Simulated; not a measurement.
Program: an electronic-structure code.

input.yaml

```yaml
crystal:
  periodic: [false, false, false]
  atoms:
    - { symbol: B, position_ang: [0.07442, -0.233945, 0.343762] }
    - { symbol: "N", position_ang: [0.110112, -0.436217, 1.727432] }
    - { symbol: H, position_ang: [-0.723041, -0.607298, 2.28039] }
    - { symbol: H, position_ang: [0.97893, -0.530963, 2.23791] }
    - { symbol: H, position_ang: [1.075418, -0.152393, -0.315918] }
    - { symbol: F, position_ang: [-1.128107, -0.184539, -0.26324] }
    - { symbol: O, position_ang: [-0.427171, 2.535034, 0.499563] }
    - { symbol: H, position_ang: [-1.15615, 2.079917, 0.054465] }
    - { symbol: H, position_ang: [-0.42661, 2.130103, 1.378436] }
basis:
  gaussian: { orbitals: def2-SVP }
hamiltonian:
  xc: b3lyp
  dispersion: d4
neb:
  order_check: false
  images: 0
  f_tol: 0.05
  max_iterations: 8
  initial_path: linear
  final_atoms:
    - { symbol: B, position_ang: [-0.06449386, 0.52407589, 0.13415256] }
    - { symbol: "N", position_ang: [0.07739093, 0.17820135, 1.83561036] }
    - { symbol: H, position_ang: [-0.83933725, 0.20673396, 2.2906227] }
    - { symbol: H, position_ang: [0.49139818, -0.74321515, 1.99508654] }
    - { symbol: H, position_ang: [1.10038974, 0.41717543, -0.23089314] }
    - { symbol: F, position_ang: [-0.9231558, -0.48815475, -0.28150721] }
    - { symbol: O, position_ang: [-0.59654595, 1.82672259, 0.06141101] }
    - { symbol: H, position_ang: [-1.5407372, 1.79400494, -0.13494691] }
    - { symbol: H, position_ang: [0.67289221, 0.88415473, 2.27326409] }
```

Run as:

```bash
$ dft run input.yaml --threads 2 --pin off --max-ram 3072MiB --backend cpu --events-out ev --progress --plain --runs-dir out
```

Q: Does this input run?

A: The input was rejected before any iteration.

```
Error: invalid value for `neb.images`: must be ≥ 1; got 0
```

Cost: the B3LYP-D4/def2-SVP path search behind this (9 atoms in its input) lasted 0.07 s of wall time on 2 threads of AMD EPYC (Zen 3). The host was shared with other jobs. The program was a development build.
